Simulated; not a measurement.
Nudged elastic band run: CH3B2ClO

Input:

```yaml
crystal:
  periodic: [false, false, false]
  atoms:
    - { symbol: O, position_ang: [0.26038, 2.457209, -0.016993] }
    - { symbol: C, position_ang: [0.511819, 1.345316, 0.088217] }
    - { symbol: B, position_ang: [0.704188, -0.119877, 0.157237] }
    - { symbol: B, position_ang: [-0.781382, -0.807667, -0.277252] }
    - { symbol: Cl, position_ang: [-2.30188, 0.050505, -0.323911] }
    - { symbol: H, position_ang: [0.759456, -0.435903, 1.351019] }
    - { symbol: H, position_ang: [1.690557, -0.485138, -0.471547] }
    - { symbol: H, position_ang: [-0.843138, -2.004445, -0.50676] }
basis:
  gaussian: { orbitals: def2-SVP }
hamiltonian:
  xc: lda
neb:
  order_check: false
  images: 7
  f_tol: 0.05
  max_iterations: 60
  initial_path: idpp
  spring: 20.0
  final_atoms:
    - { symbol: O, position_ang: [0.19445826, 2.45378094, 0.19929651] }
    - { symbol: C, position_ang: [0.4701823, 1.34307636, 0.22871311] }
    - { symbol: B, position_ang: [0.67913441, -0.12146411, 0.246942] }
    - { symbol: B, position_ang: [-0.80352253, -0.80817656, -0.19776481] }
    - { symbol: Cl, position_ang: [-2.10837796, 0.05821144, -0.97019939] }
    - { symbol: H, position_ang: [1.18410049, -0.50655813, 1.29434074] }
    - { symbol: H, position_ang: [1.35932827, -0.4113548, -0.74421416] }
    - { symbol: H, position_ang: [-0.97530325, -2.00751514, -0.057104] }
```

Run as:

```bash
$ dft run input.yaml --threads 1 --pin off --max-ram 2048MiB --backend cpu --events-out ev --progress --plain --runs-dir out
```

Output, in part (warnings, iteration lines, the closing report on the highest movable image, with atoms numbered from 0):

```
NEB end point (image 0): max|allowed force component| = 6.187e-3 eV/Å (the criterion of neb.relax_end_points is 1.000e-2)
NEB end point (image 8): max|allowed force component| = 8.910e-3 eV/Å (the criterion of neb.relax_end_points is 1.000e-2)
NEB iter   1: max|band force component| = 7.024e-1 eV/Å  barrier→ = 0.0216 eV  barrier← = 0.0215 eV  Δτ_max = 0.0288 Å  (242 SCF iters)
NEB iter   2: max|band force component| = 3.233e-1 eV/Å  barrier→ = 0.0058 eV  barrier← = 0.0057 eV  CI = image 4  Δτ_max = 0.0139 Å  (217 SCF iters)
NEB iter   3: max|band force component| = 9.347e-2 eV/Å  barrier→ = 0.0020 eV  barrier← = 0.0019 eV  CI = image 4  Δτ_max = 0.0107 Å  (219 SCF iters)
NEB iter   4: max|band force component| = 6.947e-2 eV/Å  barrier→ = 0.0019 eV  barrier← = 0.0019 eV  CI = image 4  Δτ_max = 0.0065 Å  (206 SCF iters)
NEB iter   5: max|band force component| = 2.074e-2 eV/Å  barrier→ = 0.0017 eV  barrier← = 0.0017 eV  CI = image 4  Δτ_max = 0.0000 Å  (387 SCF iters)
Total energy: -16920.60036624 eV, -621.8205942646 hartree
Atom 0 at     0.205556     2.452436     0.145678 Å, force    -0.000236     0.002221     0.000742 eV/Å
Atom 1 at     0.472258     1.341935     0.220383 Å, force    -0.001801    -0.005858    -0.001432 eV/Å
Atom 2 at     0.670512    -0.124540     0.258634 Å, force    -0.004897    -0.002203    -0.001627 eV/Å
Atom 3 at    -0.772882    -0.804660    -0.320324 Å, force    -0.003584     0.010181    -0.004884 eV/Å
Atom 4 at    -2.178629     0.084999    -0.851682 Å, force     0.011138    -0.007430     0.004961 eV/Å
Atom 5 at     0.868717    -0.491475     1.416001 Å, force     0.002416     0.001770     0.000583 eV/Å
Atom 6 at     1.599877    -0.439015    -0.484063 Å, force    -0.000184     0.000475     0.001682 eV/Å
Atom 7 at    -0.865409    -2.019682    -0.384618 Å, force    -0.002852     0.000844    -0.000026 eV/Å
Dipole moment:     0.084458     0.151444     0.036737 e Å
```

The forces met the threshold. The top lies less than 8 meV above the higher end, about what the thresholds resolve: that end is a shoulder or a very shallow well. Another band between the same ends (7 images) ends at a top of the same energy, where a vibrational analysis finds 1 clearly imaginary mode.

Final band (atoms are numbered from 1 in the order of the input):

```csv
image,path coordinate (Å),energy (kJ/mol),dihedral H6–B3–B4–Cl5 (°)
0,0.00,0.0,96
1,0.13,0.0,102
2,0.27,0.1,107
3,0.40,0.1,113
4,0.54,0.2,119
5,0.67,0.1,125
6,0.81,0.1,131
7,0.94,0.0,137
8,1.08,0.0,143
```

Time of the run: 100 s on 1 thread of Arm Neoverse N1, with other jobs on the host, peak memory 0.12 GiB.
